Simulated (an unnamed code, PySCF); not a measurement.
Molecule: NO2, charge 0, multiplicity 2. 
Coordinates optimised at B3LYP-D3(BJ)/def2-TZVP (unnamed code):
SMILES: O=[N+][O-]
```xyz
3

N      0.0134    -0.0054    -0.3206
O      1.0522     0.2917     0.1797
O     -1.0640    -0.2870     0.1008
```
Charge 0, spin multiplicity 2.

Total electronic energies in hartree. Cores are frozen in the correlated levels unless marked. UHF or UKS for open shells. Spin-orbit coupling is left out. Non-relativistic. CBS(X,Y): correlation extrapolated as X^-3; Hartree-Fock from the larger set.

 The program attaches cautions to coupled-cluster runs of this state: large difference.

```csv
level,program,energy (Eh)
BLYP-D4/def2-TZVPD,unnamed code + dftd4,-205.16889
M06-L/def2-TZVPD,PySCF,-205.14854
B97M-V/def2-TZVPD,unnamed code,-205.11403
B3LYP/def2-TZVPD,unnamed code,-205.16858
PBE0/STO-3G,unnamed code,-202.07145
PBE0/def2-QZVPP,unnamed code,-204.96358
BHLYP-D3(BJ)/def2-TZVPD,unnamed code + dftd3,-205.04862
r2SCANh/def2-TZVPD,unnamed code,-205.05937
PW6B95-D4/def2-TZVPD,PySCF + dftd4,-205.39544
MN15/def2-TZVPD,PySCF,-204.95266
CAM-B3LYP/def2-TZVPD,unnamed code,-205.09892
MP2/cc-pVDZ,unnamed code,-204.58812
RI-MP2/cc-pVTZ,unnamed code,-204.77909
SCS-MP2/6-31G*,unnamed code,-204.53123
"CCSD(T)/CBS(cc-pVTZ,cc-pVQZ)",unnamed code,-204.8965
```

Totals of different functionals don't rank their quality; only differences between species are comparable.
